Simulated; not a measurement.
Reactions of CH₈N₂SSi, SMILES `C[Si](N)(N)S`.

Gas-phase electronic energies from the program, PBE0-D4/def2-TZVP geometries. CCSD(T)/CBS is the MP2 limit (def2-TZVPP, def2-QZVPP) plus CCSD(T) − MP2 in def2-TZVPP, frozen cores. This one scheme is used for every species, atoms too. Functionals use def2-TZVPP. Open shells (•) are unrestricted, without spin–orbit coupling. Spin–orbit coupling would lower the free atoms: a little for C, S, Si. One conformer a species, not always the lowest.

```json
{"reaction": "`C[Si](N)(N)S` → `N[Si]N` + CH₃SH", "CCSD/CBS(def2) (eV)": "2.63", "B2PLYP (eV)": "2.48", "PBE0-D4 (eV)": "2.71", "PBE-D4 (eV)": "2.54", "CCSD(T)/CBS(def2) (eV)": "2.65"}
{"reaction": "`C[Si](N)(N)S` → CH₃NH₂ + `N[Si]S`", "CCSD/CBS(def2) (eV)": "2.85", "B2PLYP (eV)": "2.69", "PBE0-D4 (eV)": "2.84", "PBE-D4 (eV)": "2.64", "CCSD(T)/CBS(def2) (eV)": "2.86"}
{"reaction": "`C[Si](N)(N)S` + `NC(N)=O` → `CNC(N)=O` + `N[SiH](N)S`", "CCSD/CBS(def2) (eV)": "0.76", "B2PLYP (eV)": "0.73", "PBE0-D4 (eV)": "0.77", "PBE-D4 (eV)": "0.75", "CCSD(T)/CBS(def2) (eV)": "0.77"}
{"reaction": "`C[Si](N)(N)S` → C• + 8 H• + 2 N• + S• + Si•", "CCSD/CBS(def2) (eV)": "47.52", "B2PLYP (eV)": "47.53", "PBE0-D4 (eV)": "48.05", "PBE-D4 (eV)": "48.79", "CCSD(T)/CBS(def2) (eV)": "48.20"}
{"reaction": "`C[Si](N)(N)S` + SiH₄ → `C[Si](N)(N)[SiH3]` + H₂S", "CCSD/CBS(def2) (eV)": "0.87", "B2PLYP (eV)": "0.88", "PBE0-D4 (eV)": "0.79", "PBE-D4 (eV)": "0.74", "CCSD(T)/CBS(def2) (eV)": "0.86"}
{"reaction": "`C[Si](N)(N)S` → `[SH]`• + `C[Si](N)N`•", "CCSD/CBS(def2) (eV)": "4.21", "B2PLYP (eV)": "4.07", "PBE0-D4 (eV)": "4.19", "PBE-D4 (eV)": "4.16", "CCSD(T)/CBS(def2) (eV)": "4.31"}
{"reaction": "`C[Si](N)(N)S` + CH₄ → `C[Si](C)(N)N` + H₂S", "CCSD/CBS(def2) (eV)": "0.78", "B2PLYP (eV)": "0.80", "PBE0-D4 (eV)": "0.83", "PBE-D4 (eV)": "0.84", "CCSD(T)/CBS(def2) (eV)": "0.80"}
{"reaction": "`C[Si](N)(N)S` + H₂ → `C[SiH](N)S` + NH₃", "CCSD/CBS(def2) (eV)": "0.48", "B2PLYP (eV)": "0.46", "PBE0-D4 (eV)": "0.47", "PBE-D4 (eV)": "0.48", "CCSD(T)/CBS(def2) (eV)": "0.51"}
{"reaction": "`C[Si](N)(N)S` + `FC[SiH]([SiH3])Cl` → `C[Si](N)(N)[SiH3]` + `FC[SiH](S)Cl`", "CCSD/CBS(def2) (eV)": "0.24", "B2PLYP (eV)": "0.23", "PBE0-D4 (eV)": "0.21", "PBE-D4 (eV)": "0.19", "CCSD(T)/CBS(def2) (eV)": "0.23"}
{"reaction": "`C[Si](N)(N)S` + `C[Si](N)(O)[SiH3]` → `C[Si](C)(N)S` + `N[Si](N)(O)[SiH3]`", "CCSD/CBS(def2) (eV)": "-0.05", "B2PLYP (eV)": "-0.05", "PBE0-D4 (eV)": "-0.05", "PBE-D4 (eV)": "-0.05", "CCSD(T)/CBS(def2) (eV)": "-0.05"}
```

Largest T1 diagnostic: 0.014, for `N[Si]S`.

Wall-clock times of runs on species here (2 to 15 atoms): PBE-D4/def2-TZVPP single point (23 runs), 0.1 to 4.3 s each on 2 to 4 threads, plus one NVIDIA H100 GPU for 3 of the runs; CCSD(T)/def2-TZVPP single point (23 runs), 0.1 s to 16 min each on 2 to 4 threads, plus one NVIDIA H100 GPU for 3 of the runs; MP2/def2-QZVPP single point (14 runs), 3.1 to 38 s each on 2 to 4 threads, plus one NVIDIA H100 GPU for 3 of the runs; PBE0-D4/def2-TZVP vibrational analysis (15 runs), 0.15 s to 4.3 min each on 2 to 4 threads. They ran on various AMD EPYC, Arm Neoverse and Intel Xeon processors (where recorded). Some hosts and some GPUs were shared, so the times are rough. The program was a development build.
